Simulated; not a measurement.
Gas-phase electronic energies from the program, PBE0-D4/def2-TZVP geometries. CBS: MP2 limit from def2 TZ/QZ plus the TZ coupled-cluster correction, frozen cores. Functionals use def2-TZVPP. B3LYP here is the variant with VWN-RPA as its local correlation; programs differ in this. For Ge outer-core shells are correlated without core-valence functions, which leaves a few kJ/mol of doubt a bond. Scalar relativity is left out up to krypton. Each species was taken in one conformer, which may not be the lowest.

Reaction (substitution at a C–Si bond): `CNB[SiH2]C` + `[NH2][GeH3]` → `C[NH][GeH3]` + `CNB[SiH3]`

`CNB[SiH2]C`:

Z-matrix (Å, degrees):
```
C
N 1 1.447
H 1 1.094 2 111.4
H 1 1.089 2 108.9 3 119.6
H 1 1.094 2 111.4 3 -120.7
B 2 1.385 1 127.1 3 -119.4
H 2 1.009 1 113.4 3 60.6
Si 6 2.015 2 120.3 1 179.9
H 6 1.202 2 117.0 1 -0.1
C 8 1.885 6 112.7 2 0.3
H 8 1.495 6 110.3 2 -121.4
H 8 1.495 6 110.4 2 121.9
H 10 1.094 8 111.0 6 60.2
H 10 1.092 8 111.3 6 -180.0
H 10 1.094 8 111.1 6 -60.2
```

`[NH2][GeH3]`:

Z-matrix (Å, degrees):
```
Ge
N 1 1.843
H 1 1.536 2 106.9
H 1 1.548 2 114.5 3 -120.5
H 1 1.536 2 106.8 3 119.0
H 2 1.011 1 113.7 3 59.1
H 2 1.011 1 113.6 3 -176.9
```

`C[NH][GeH3]`:

Cartesian coordinates in Å:
```
C -0.960 -0.803 0.634
N -0.103 -0.555 -0.509
Ge 1.057 0.869 -0.426
H -1.478 -1.760 0.518
H -1.720 -0.029 0.817
H -0.349 -0.881 1.538
H -0.620 -0.586 -1.376
H 1.784 0.942 -1.777
H 2.036 0.585 0.725
H 0.351 2.219 -0.144
```

`CNB[SiH3]`:

Z-matrix (Å, degrees):
```
C
N 1 1.446
H 1 1.094 2 111.3
H 1 1.089 2 109.0 3 -119.6
H 1 1.094 2 111.3 3 120.7
B 2 1.384 1 127.0 3 119.8
H 2 1.009 1 113.5 3 -60.2
Si 6 2.014 2 120.4 1 180.0
H 6 1.201 2 117.4 1 -0.0
H 8 1.492 6 111.7 2 120.3
H 8 1.495 6 111.8 2 0.1
H 8 1.492 6 111.7 2 -120.0
```

Question: Is it downhill or uphill in electronic energy at CCSD(T)/CBS, and by how much? (Estimate.)

Answer: Computed: Uphill: ΔE = +76.6 kJ/mol.

Question: What do these levels give: CAM-B3LYP-D4, B3LYP, SCS-MP2/def2-TZVPP, SCS-MP2/def2-QZVPP, HF/CBS(def2), CCSD/CBS(def2)? (An estimate is asked.)

Answer: Computed: CAM-B3LYP-D4 72.3, B3LYP 71.5, SCS-MP2/def2-TZVPP 73.8, SCS-MP2/def2-QZVPP 75.3, HF/CBS(def2) 68.4, CCSD/CBS(def2) 76.1 kJ/mol.

Largest T1 diagnostic among the species: 0.014.

In def2-TZVPP, CCSD(T) changes the Hartree–Fock value by +6.2 kJ/mol (the triples alone add +0.5 kJ/mol) and MP2 changes it by +10.4 kJ/mol. Leaving LDA and LC-ωPBE aside and taking each functional with its dispersion term where it has one, the values, not all of them listed here, spread over 8.1 kJ/mol, from BLYP-D4 to r2SCAN0-D4.

Wall times of runs on species here (7 to 15 atoms): BLYP-D4/def2-TZVPP single point (4 runs), 1.1 to 3.4 s each; PBE0-D4/def2-TZVPP single point (4 runs), 1.4 to 4.3 s each; r2SCAN0-D4/def2-TZVPP single point (4 runs), 2.8 to 7.5 s each; B3LYP-D4/def2-TZVPP single point (4 runs), 1.9 to 7 s each; MP2/def2-QZVPP single point (4 runs), 9 to 46 s each; CCSD(T)/def2-TZVPP single point (4 runs), 19 s to 9.9 min each. They ran on 2 to 4 threads of Arm Neoverse V1 or Intel Xeon Platinum 8581C (where recorded). Some hosts were shared, so the times are rough. The program was a development build.
